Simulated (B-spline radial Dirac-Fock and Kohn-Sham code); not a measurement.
**Scattering functions of Cf³⁹⁺**

System: the Cf³⁹⁺ ion, [Kr] 4d10 4f13.

These are calculated numbers from a radial atomic solver; the model is Dirac-Fock densities. f₀ is the Fourier transform of the spherical electron density, S the Waller-Hartree incoherent function, and s = sin θ/λ.

| s (Å⁻¹) | f₀ | S |
| --- | --- | --- |
| 0 | 59.000 | 0.000 |
| 0.09 | 58.782 | 0.152 |
| 0.11 | 58.675 | 0.227 |
| 0.13 | 58.546 | 0.316 |
| 0.16 | 58.315 | 0.477 |
| 0.19 | 58.037 | 0.670 |
| 0.23 | 57.597 | 0.974 |
| 0.28 | 56.937 | 1.428 |
| 0.35 | 55.823 | 2.187 |
| 0.42 | 54.504 | 3.076 |
| 0.51 | 52.545 | 4.376 |
| 0.62 | 49.826 | 6.144 |
| 0.75 | 46.291 | 8.389 |
| 0.91 | 41.712 | 11.224 |
| 1.11 | 36.061 | 14.672 |
| 1.34 | 30.192 | 18.330 |
| 1.63 | 24.275 | 22.426 |
| 1.98 | 19.410 | 26.763 |
| 2.4 | 15.994 | 31.335 |
| 2.91 | 13.580 | 36.022 |
| 3.54 | 11.312 | 40.469 |
| 4.29 | 8.913 | 44.211 |
| 5.21 | 6.755 | 47.424 |

f₀ starts at the number of electrons, 59, and has fallen to half at s ≈ 1.37 Å⁻¹. The sum of ⟨r²⟩ over the electrons is 3.663 bohr².
